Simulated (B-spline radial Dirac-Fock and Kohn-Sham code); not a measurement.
**Magnetic form factor of the 6d shell of Bk**

System: the free berkelium atom in the configuration [Rn] 5f8 6d1 7s2 (an excited configuration).

Model: Dirac-Fock orbitals of the configuration average with a finite nucleus. Program: a radial finite-basis atomic code. ⟨j_K⟩ is the integral of the 6d radial density with the spherical Bessel function j_K(4πsr), s = sin θ/λ.

```
s (Å⁻¹)     ⟨j0⟩     ⟨j2⟩     ⟨j4⟩
      0   1.0000   0.0000   0.0000
   0.05   0.8095   0.0721   0.0029
    0.1   0.4463   0.1791   0.0271
   0.15   0.1704   0.2108   0.0663
    0.2   0.0293   0.1798   0.0949
   0.25  -0.0223   0.1275   0.1039
    0.3  -0.0296   0.0785   0.0976
   0.35  -0.0200   0.0415   0.0829
    0.4  -0.0071   0.0171   0.0652
   0.45   0.0034   0.0032   0.0481
    0.5   0.0101  -0.0033   0.0331
    0.6   0.0133  -0.0040   0.0122
    0.7   0.0093   0.0008   0.0019
    0.8   0.0041   0.0048  -0.0013
    0.9   0.0004   0.0065  -0.0009
      1  -0.0014   0.0062   0.0008
    1.1  -0.0016   0.0048   0.0025
    1.2  -0.0009   0.0031   0.0036
    1.4   0.0010   0.0004   0.0038
    1.6   0.0020  -0.0005   0.0025
```

Radial moments of the shell: ⟨r²⟩ = 11.73, ⟨r⁴⟩ = 279.2, ⟨r⁶⟩ = 12090 in powers of bohr.

Values without a named source are computed, but for edge energies of neutral atoms, which are taken from tables.
